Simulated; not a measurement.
Nudged elastic band run: Al$_{2}$ClH$_{3}$OS

The input (input.yaml):

```yaml
crystal:
  periodic: [false, false, false]
  atoms:
    - { symbol: O, position_ang: [-1.358107, 1.59346, 1.256229] }
    - { symbol: Al, position_ang: [0.10284, 1.457767, 0.366637] }
    - { symbol: Al, position_ang: [0.483677, -0.877212, -0.637878] }
    - { symbol: S, position_ang: [-0.548907, -2.684482, 0.057154] }
    - { symbol: Cl, position_ang: [1.871015, -1.188351, -2.219606] }
    - { symbol: H, position_ang: [-1.602448, 2.428682, 1.675577] }
    - { symbol: H, position_ang: [1.059512, 2.732018, 0.243022] }
    - { symbol: H, position_ang: [0.084518, -3.518981, -0.796836] }
basis:
  gaussian: { orbitals: "6-31G*" }
hamiltonian:
  xc: r2scan
  dispersion: d4
neb:
  order_check: false
  images: 7
  f_tol: 0.05
  max_iterations: 42
  final_atoms:
    - { symbol: O, position_ang: [-0.14634551, 2.51390624, 0.22941754] }
    - { symbol: Al, position_ang: [-0.38289102, 0.87640962, 0.67792749] }
    - { symbol: Al, position_ang: [0.52526112, -0.87587463, -0.9744101] }
    - { symbol: S, position_ang: [0.43349557, -3.03936532, -0.60255218] }
    - { symbol: Cl, position_ang: [1.43289966, -0.40384613, -2.82513576] }
    - { symbol: H, position_ang: [-0.45747482, 3.23408782, 0.79237942] }
    - { symbol: H, position_ang: [-1.13253425, 0.54131728, 2.05260261] }
    - { symbol: H, position_ang: [-0.18031073, -2.90373387, 0.59406998] }
  initial_path:
    images:
      - { positions_ang: [[-1.358107, 1.59346, 1.256229], [0.10284, 1.457767, 0.366637], [0.483677, -0.877212, -0.637878], [-0.548907, -2.684482, 0.057154], [1.871015, -1.188351, -2.219606], [-1.602448, 2.428682, 1.675577], [1.059512, 2.732018, 0.243022], [0.084518, -3.518981, -0.796836]] }
      - { positions_ang: [[-1.05713213, 1.70077708, 1.37615752], [0.03711463, 1.43406926, 0.28913469], [0.54572395, -0.88766297, -0.55831253], [-0.55445826, -2.68952166, 0.00275137], [2.13181578, -1.19483326, -1.8448825], [-1.47681596, 2.2644385, 1.78275433], [0.62152403, 2.6077329, -0.11569039], [-0.15567203, -3.29209886, -0.98761348]] }
      - { positions_ang: [[-0.75615726, 1.80809416, 1.49608604], [-0.02861074, 1.41037152, 0.21163237], [0.60777091, -0.89811394, -0.47874706], [-0.56000953, -2.69456131, -0.05165127], [2.39261656, -1.20131552, -1.470159], [-1.35118393, 2.10019499, 1.88993166], [0.18353605, 2.48344781, -0.47440278], [-0.39586206, -3.06521672, -1.17839097]] }
      - { positions_ang: [[-0.4551824, 1.91541124, 1.61601455], [-0.09433611, 1.38667378, 0.13413006], [0.66981786, -0.9085649, -0.39918158], [-0.56556079, -2.69960097, -0.1060539], [2.65341735, -1.20779778, -1.0954355], [-1.22555189, 1.93595149, 1.99710899], [-0.25445192, 2.35916271, -0.83311517], [-0.63605209, -2.83833458, -1.36916845]] }
      - { positions_ang: [[-0.15420753, 2.02272832, 1.73594307], [-0.16006149, 1.36297605, 0.05662775], [0.73186482, -0.91901587, -0.31961611], [-0.57111206, -2.70464062, -0.16045654], [2.91421813, -1.21428004, -0.720712], [-1.09991985, 1.77170799, 2.10428632], [-0.6924399, 2.23487761, -1.19182756], [-0.87624213, -2.61145244, -1.55994593]] }
      - { positions_ang: [[-0.15224202, 2.1455228, 1.35931169], [-0.21576887, 1.24133444, 0.21195268], [0.68021389, -0.90823056, -0.48331461], [-0.31996015, -2.7883218, -0.27098045], [2.54388851, -1.01167156, -1.24681794], [-0.9393086, 2.13730294, 1.77630959], [-0.80246349, 1.81148753, -0.38072002], [-0.70225928, -2.6845228, -1.02144195]] }
      - { positions_ang: [[-0.15027652, 2.26831728, 0.98268031], [-0.27147625, 1.11969283, 0.36727762], [0.62856297, -0.89744525, -0.64701311], [-0.06880824, -2.87200297, -0.38150436], [2.17355889, -0.80906309, -1.77292388], [-0.77869734, 2.5028979, 1.44833287], [-0.91248708, 1.38809744, 0.43038753], [-0.52827643, -2.75759315, -0.48293798]] }
      - { positions_ang: [[-0.14831102, 2.39111176, 0.60604892], [-0.32718364, 0.99805122, 0.52260255], [0.57691204, -0.88665994, -0.81071161], [0.18234366, -2.95568415, -0.49202827], [1.80322928, -0.60645461, -2.29902982], [-0.61808608, 2.86849286, 1.12035614], [-1.02251066, 0.96470736, 1.24149507], [-0.35429358, -2.83066351, 0.055566]] }
      - { positions_ang: [[-0.14634551, 2.51390624, 0.22941754], [-0.38289102, 0.87640962, 0.67792749], [0.52526112, -0.87587463, -0.9744101], [0.43349557, -3.03936532, -0.60255218], [1.43289966, -0.40384613, -2.82513576], [-0.45747482, 3.23408782, 0.79237942], [-1.13253425, 0.54131728, 2.05260261], [-0.18031073, -2.90373387, 0.59406998]] }
```

Launched with:

```bash
$ dft run input.yaml --threads 2 --pin off --max-ram 3072MiB --backend cpu --events-out ev --progress --plain --runs-dir out
```

Output, in part (warnings, iteration lines, the closing report on the highest movable image, with atoms numbered from 0):

```
NEB end point (image 0): max|allowed force component| = 1.101e-2 eV/Å (the criterion of neb.relax_end_points is 1.000e-2)
NEB end point (image 8): max|allowed force component| = 1.096e-2 eV/Å (the criterion of neb.relax_end_points is 1.000e-2)
NEB iter   1: max|band force component| = 3.579e2 eV/Å  barrier→ = 104.2102 eV  barrier← = 104.1872 eV  Δτ_max = 0.2000 Å  (255 SCF iters)
NEB iter   2: max|band force component| = 1.273e2 eV/Å  barrier→ = 36.2835 eV  barrier← = 36.2605 eV  Δτ_max = 0.1976 Å  (224 SCF iters)
NEB iter   3: max|band force component| = 7.096e1 eV/Å  barrier→ = 18.6002 eV  barrier← = 18.5772 eV  Δτ_max = 0.1949 Å  (217 SCF iters)
NEB iter   4: max|band force component| = 2.998e1 eV/Å  barrier→ = 7.6528 eV  barrier← = 7.6298 eV  Δτ_max = 0.1967 Å  (235 SCF iters)
NEB iter   5: max|band force component| = 1.303e1 eV/Å  barrier→ = 3.3282 eV  barrier← = 3.3052 eV  Δτ_max = 0.1987 Å  (225 SCF iters)
NEB iter   6: max|band force component| = 6.489e0 eV/Å  barrier→ = 1.5097 eV  barrier← = 1.4866 eV  Δτ_max = 0.2000 Å  (218 SCF iters)
NEB iter   7: max|band force component| = 3.620e0 eV/Å  barrier→ = 1.0061 eV  barrier← = 0.9830 eV  Δτ_max = 0.2000 Å  (221 SCF iters)
NEB iter   8: max|band force component| = 1.326e0 eV/Å  barrier→ = 0.3314 eV  barrier← = 0.3083 eV  Δτ_max = 0.1009 Å  (224 SCF iters)
NEB iter   9: max|band force component| = 6.098e-1 eV/Å  barrier→ = 0.2766 eV  barrier← = 0.2536 eV  Δτ_max = 0.2000 Å  (211 SCF iters)
NEB iter  10: max|band force component| = 7.760e-1 eV/Å  barrier→ = 0.2674 eV  barrier← = 0.2444 eV  Δτ_max = 0.1017 Å  (222 SCF iters)
NEB iter  11: max|band force component| = 4.985e-1 eV/Å  barrier→ = 0.2561 eV  barrier← = 0.2330 eV  CI = image 4  Δτ_max = 0.1006 Å  (210 SCF iters)
NEB iter  12: max|band force component| = 3.693e-1 eV/Å  barrier→ = 0.2702 eV  barrier← = 0.2472 eV  CI = image 4  Δτ_max = 0.1001 Å  (203 SCF iters)
NEB iter  13: max|band force component| = 3.181e-1 eV/Å  barrier→ = 0.2695 eV  barrier← = 0.2465 eV  CI = image 4  Δτ_max = 0.0805 Å  (210 SCF iters)
NEB iter  14: max|band force component| = 1.441e-1 eV/Å  barrier→ = 0.2680 eV  barrier← = 0.2449 eV  CI = image 4  Δτ_max = 0.0987 Å  (214 SCF iters)
NEB iter  15: max|band force component| = 3.107e-1 eV/Å  barrier→ = 0.2676 eV  barrier← = 0.2446 eV  CI = image 4  Δτ_max = 0.0502 Å  (214 SCF iters)
NEB iter  16: max|band force component| = 6.094e-2 eV/Å  barrier→ = 0.2676 eV  barrier← = 0.2445 eV  CI = image 4  Δτ_max = 0.0271 Å  (205 SCF iters)
NEB iter  17: max|band force component| = 4.164e-2 eV/Å  barrier→ = 0.2675 eV  barrier← = 0.2445 eV  CI = image 4  Δτ_max = 0.0000 Å  (414 SCF iters)
Total energy: -38646.03260934 eV, -1420.2155031715 hartree
Atom 0 at    -0.373894     1.725732     1.782849 Å, force     0.000904     0.001386    -0.010217 eV/Å
Atom 1 at    -0.291330     1.286825     0.124918 Å, force    -0.002845    -0.004799     0.002736 eV/Å
Atom 2 at     0.706474    -1.041183    -0.306795 Å, force     0.002237     0.001324     0.001989 eV/Å
Atom 3 at    -0.454111    -2.935024    -0.378192 Å, force     0.001301    -0.001535     0.010147 eV/Å
Atom 4 at     2.797255    -1.201611    -0.644453 Å, force     0.000577    -0.000598    -0.000138 eV/Å
Atom 5 at    -0.741713     2.580638     2.041103 Å, force    -0.000336     0.001853     0.007496 eV/Å
Atom 6 at    -0.843578     2.308896    -0.976521 Å, force     0.000464     0.000928    -0.000805 eV/Å
Atom 7 at    -0.707002    -2.781372    -1.698610 Å, force    -0.002302     0.001441    -0.011208 eV/Å
Dipole moment:    -0.380238     0.561392    -0.135222 e Å
```

The run converged. A vibrational analysis at the climbing image gives one clearly imaginary mode, 292i cm⁻¹: a first-order saddle point.

Final band (atoms are numbered from 1 in the order of the input):

```
image  path coordinate (Å)  energy (eV)  dihedral Cl5–Al3–S4–H8 (°)
    0                 0.00        0.000                           1
    1                 1.17        0.000                          -1
    2                 2.34       -0.004                          -2
    3                 3.50        0.032                         -18
    4                 4.67        0.268                         -91
    5                 5.56        0.090                        -150
    6                 6.46        0.023                        -178
    7                 7.35        0.023                        -178
    8                 8.24        0.023                        -180
```

Time of the run: 9.2 min on 2 threads of Arm Neoverse V1 (shared host), peak memory 0.17 GiB.
